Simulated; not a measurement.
Reactions of `[SiH3]OC[TeH]`.

Computed with an electronic-structure code on PBE0-D4/def2-TZVP structures; ΔE is electronic, products minus reactants. CCSD(T)/CBS is the MP2 limit (def2-TZVPP, def2-QZVPP) plus CCSD(T) − MP2 in def2-TZVPP, frozen cores. This one scheme is used for every species. DFT in def2-TZVPP. def2 core potentials past Kr. For Te outer-core shells are correlated without core-valence functions, which leaves a few kJ/mol of doubt a bond. Each species was taken in one conformer, which may not be the lowest.

```
                                                                      reaction  ωB97X-V (kcal/mol)  MP2/CBS(def2) (kcal/mol)  CCSD/CBS(def2) (kcal/mol)  CCSD(T)/CBS(def2) (kcal/mol)
`[SiH3]OC[TeH]` + `C[SiH]1[O][Al]1[OH]` → `C[SiH]1[O][Al]1[TeH]` + `OCO[SiH3]`                 6.5                       9.7                        7.8                           8.2
                     `[SiH3]OC[TeH]` + `C[SiH3]` → `C[SiH2][TeH]` + `CO[SiH3]`               -23.3                     -23.9                      -23.7                         -22.9
                         `[SiH3]OC[TeH]` + `O=CCO` → `O=C[TeH]` + `OCCO[SiH3]`                -2.6                      -2.5                       -2.4                          -2.7
                             `[SiH3]OC[TeH]` + `C=C` → `C=CC[TeH]` + `O[SiH3]`               -14.4                     -17.9                      -15.9                         -15.8
                 `[SiH3]OC[TeH]` + `N=C=C(O)F` → `OC(F)=C=N[SiH3]` + `OC[TeH]`                 8.6                       8.0                        8.8                           8.8
                         `[SiH3]OC[TeH]` + `OBOCF` → `FCOBO[SiH3]` + `OC[TeH]`                -0.3                       0.2                       -0.6                          -0.3
               `[SiH3]OC[TeH]` + `N[SiH](N)O` → `N[SiH](N)O[SiH3]` + `OC[TeH]`                -4.9                      -4.2                       -5.0                          -4.7
                         `[SiH3]OC[TeH]` + `NBCF` → `NB([SiH3])CF` + `OC[TeH]`                23.7                      26.3                       24.9                          24.3
                           `[SiH3]OC[TeH]` + `C#CN` → `NC#C[TeH]` + `CO[SiH3]`                -4.9                      -3.5                       -3.7                          -3.3
```

Largest T1 diagnostic: 0.016, for `O=C[TeH]`.

Wall times of runs on species here (5 to 13 atoms): PBE0-D4/def2-TZVPP single point (24 runs), 0.5 to 4.5 s each on 2 to 4 threads, plus one NVIDIA H100 GPU for one of the runs; MP2/def2-QZVPP single point (21 runs), 3.1 to 36 s each on 2 to 4 threads, plus one NVIDIA H100 GPU for one of the runs; PBE0-D4/def2-TZVP vibrational analysis (17 runs), 12 s to 2.7 min each on 2 to 4 threads; CCSD(T)/def2-TZVPP single point (24 runs), 2.7 s to 5.8 min each on 2 to 4 threads, plus one NVIDIA H100 GPU for one of the runs. They ran on various AMD EPYC and Arm Neoverse processors (where recorded). Some hosts and some GPUs were shared with other jobs. The program was a development build.
